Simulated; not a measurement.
Correlation energies from several functionals, in hartree. Species: Og [Rn] 5f14 6d10 7s2 7p6; Po+ [Hg] 6p3; Se4+ [Ar] 3d10 4s2. Method: non-relativistic Kohn-Sham, exchange-only PBE, spin-polarised, spherical densities, point nucleus; computed with a radial shooting solver on a logarithmic mesh with Libxc functionals. Every spin shell is full or empty, so the densities are truly spherical. Functionals are evaluated on that one density, not self-consistently.

functional,Og,Po+,Se4+
PW92,-12.883,-8.6958,-2.8612
PZ,-12.904,-8.7021,-2.8584
PBE,-7.8542,-5.1278,-1.4937
LYP,-6.5790,-4.5034,-1.5121
P86,-8.7810,-5.7623,-1.7030
PW91,-8.3862,-5.5011,-1.6294
AM05,-12.232,-8.2033,-2.6414
TPSS,-7.8486,-5.1235,-1.4978
revTPSS,-7.9033,-5.1663,-1.5185
Tao-Mo,-7.7178,-5.0134,-1.4297

Time and hardware: 3 timed runs behind this needed 0.18 to 0.4 s of wall time each, on one thread (processor not recorded).
